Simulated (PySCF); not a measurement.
## The electron affinity along the 6p block

Calculated with PySCF 2.14 from differences of total energies of unrestricted determinants, without spin-orbit coupling. Values in eV. The last column holds reference values (measured affinities from photodetachment; the arrow runs from anion to atom). Unmarked ones compare directly (S terms, centres of terms, or small fine structure); those marked * lie between the lowest fine-structure levels and include a spin-orbit shift.

| element | configurations | UHF | LDA | MP2 (valence and next inner shell) | SCS-MP2 (valence and next inner shell) | CCSD (valence) | CCSD(T) (valence) | reference |
| --- | --- | --- | --- | --- | --- | --- | --- | --- |
| Tl (aug-cc-pwCVTZ-DK3, spin-free X2C) | [Xe] 4f14 5d10 6s2 6p2 → [Xe] 4f14 5d10 6s2 6p1 | -0.015 | 0.596 | 0.291 | 0.167 | 0.274 | 0.303 | 0.320 * |
| Pb (aug-cc-pwCVTZ-DK3, spin-free X2C) | [Xe] 4f14 5d10 6s2 6p3 → [Xe] 4f14 5d10 6s2 6p2 | 0.865 | 1.479 | 1.309 | 1.127 | 1.229 | 1.263 | 0.357 * |
| Bi (aug-cc-pwCVTZ-DK3, spin-free X2C) | [Xe] 4f14 5d10 6s2 6p4 → [Xe] 4f14 5d10 6s2 6p3 | -0.179 | 1.147 | 0.593 | 0.609 | 0.615 | 0.670 | 0.942 * |
| At (aug-cc-pwCVTZ-DK3, spin-free X2C) | [Rn] → [Xe] 4f14 5d10 6s2 6p5 | 2.115 | 3.341 | 3.106 | 3.001 | 2.888 | 2.958 | 2.416 * |

Question: Fill in the row of Po (aug-cc-pwCVTZ-DK3, spin-free X2C) ([Xe] 4f14 5d10 6s2 6p5 → [Xe] 4f14 5d10 6s2 6p4).

Answer: UHF 0.917; LDA 2.225; MP2 (valence and next inner shell) 1.816; SCS-MP2 (valence and next inner shell) 1.774; CCSD (valence) 1.716; CCSD(T) (valence) 1.782 (eV).

The highest occupied level of the anion is positive for Tl⁻ at LDA; Pb⁻ at LDA; Bi⁻ at LDA; Po⁻ at LDA, so there the basis helps to hold the electron.

For Tl, Pb, Bi, Po a determinant mixes LS terms or the coupling is close to jj, so these rows are model values.

"Valence" correlates the outer s and p shells and, in groups 3 to 12 and the f block, the outer d or f shell, open or full, or the next shell where the ion has no valence electron left; the wider scheme adds the next inner shell.
